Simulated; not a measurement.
A set of 12 reactions (hydrogenolysis), with CCSD(T)/CBS values in kJ/mol:

```
                                       reaction     ΔE
`NC[SiH2]S[SiH3]` + H₂ → `NC[SiH3]` + `[SiH3]S`   51.2
              `CC(C)=CF` + H₂ → `C/C=C\F` + CH₄  -56.0
           `ClC1(Cl)CO1` + H₂ → `ClC1CO1` + HCl  -88.9
         `BOC[SiH2]Cl` + H₂ → `BOC[SiH3]` + HCl   80.0
          `CCC(C)C(C)C` + H₂ → `CCCC(C)C` + CH₄  -67.9
   `OC(F)[O][GeH3]` + H₂ → `OCF` + `[OH][GeH3]`  -32.1
   `C[Si](C)(F)C#N` + H₂ → `C[SiH](C)C#N` + H–F  121.9
               `B[AsH]N` + H₂ → `B[AsH2]` + NH₃  -68.5
                `BB1OC1F` + H₂ → `FC1BO1` + BH₃  -15.2
  `CC(F)(F)[SiH2]F` + H₂ → `CC(F)[SiH2]F` + H–F  -70.9
            `C[Se]B(C)F` + H₂ → `C[Se]BF` + CH₄  -17.0
          `NC/C(O)=C\F` + H₂ → `NC/C=C\F` + H₂O  -84.8
```

Calculated with an electronic-structure code (gas phase, PBE0-D4/def2-TZVP geometries, no zero-point term in ΔE). CBS: MP2 limit from def2 TZ/QZ plus the TZ coupled-cluster correction, frozen cores. This one scheme is used for every species. Double bonds are as drawn, so ΔE can hold a change between cis and trans. Functionals use def2-TZVPP. For As, Ge, Se outer-core shells are correlated without core-valence functions, which leaves a few kJ/mol of doubt a bond. Scalar relativity is left out up to krypton. One conformer a species, not always the lowest.

**Question.** Give the mean, mean absolute and largest difference (level minus CCSD(T)/CBS, kJ/mol) for: PBE-D4, r2SCAN-D4, PBE0-D4, ωB97X-V, ωB97M-V, PBE, r2SCAN, HF/def2-TZVPP, SCS-MP2/def2-TZVPP, CCSD/def2-TZVPP, HF/def2-QZVPP, HF/CBS(def2), MP2/CBS(def2), CCSD/CBS(def2). (An estimate is asked.)

**Answer.** Computed: 
```tsv
level	mean	mean absolute	largest
PBE-D4	7.0	8.3	21.8
r2SCAN-D4	7.4	8.2	19.3
PBE0-D4	2.1	4.2	13.6
ωB97X-V	2.4	4.5	14.9
ωB97M-V	2.8	3.9	12.8
PBE	1.7	7.9	18.6
r2SCAN	6.0	7.5	18.9
HF/def2-TZVPP	-17.8	18.3	-36.4
SCS-MP2/def2-TZVPP	-1.4	2.6	-8.9
CCSD/def2-TZVPP	-5.3	5.3	-13.5
HF/def2-QZVPP	-18.1	18.7	-37.0
HF/CBS(def2)	-18.1	18.7	-37.1
MP2/CBS(def2)	3.5	4.9	11.7
CCSD/CBS(def2)	-4.6	4.6	-7.5
```

The largest T1 diagnostic in the set is 0.016, for `BB1OC1F` (customary mark 0.02).

CCSD(T)/CBS is a level of theory with its own doubt, and the functionals carry their triple-zeta basis error, so these figures describe this set and don't rank the functionals.

Wall times of runs on species here (2 to 23 atoms): PBE-D4/def2-TZVPP single point (33 runs), 0.1 to 8.5 s each on 2 to 4 threads, plus one NVIDIA H100 GPU for 3 of the runs; r2SCAN-D4/def2-TZVPP single point (33 runs), 0.2 to 12 s each on 2 to 4 threads, plus one NVIDIA H100 GPU for 3 of the runs; PBE0-D4/def2-TZVP relaxation (33 runs), 0.15 to 46 s each on 2 to 4 threads, plus one NVIDIA H100 GPU for 3 of the runs; PBE0-D4/def2-TZVP vibrational analysis (22 runs), 0.15 s to 5.4 min each on 2 to 4 threads. They ran on various AMD EPYC, Arm Neoverse and Intel Xeon processors (where recorded). Some hosts and some GPUs were shared with other jobs. The program was a development build.
